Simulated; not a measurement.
Isomers of H6N2Si2. Gas-phase values, no solvent. One relaxed conformer stands for each flexible species; it need not be the lowest. Strings in code marks are SMILES.

Quantity: vertical ionisation energy (energy after one electron is removed minus that of the parent at the parent's geometry), in eV.

Case: `[H]/N=[Si](/N)[SiH3]`. Geometry of `[H]/N=[Si](/N)[SiH3]` (neutral, multiplicity 1, Å):

```xyz
10

N      0.7863     1.9410    -0.7866
Si     0.4683     0.5044    -0.1237
N      1.7634    -0.5757     0.0940
Si    -1.5256    -0.5039     0.6179
H      0.0237     2.6027    -0.9316
H      2.7155    -0.3453    -0.1750
H      1.6647    -1.4819     0.5354
H     -2.3617    -0.8786    -0.5640
H     -2.2854     0.4730     1.4551
H     -1.2493    -1.7358     1.4246
```

**Question.** Predict the vertical ionisation energy (energy after one electron is removed minus that of the parent at the parent's geometry) from frozen-core MP2/cc-pVTZ // PBE-D3(BJ)/def2-TZVP.

**Answer.** 8.94 eV.
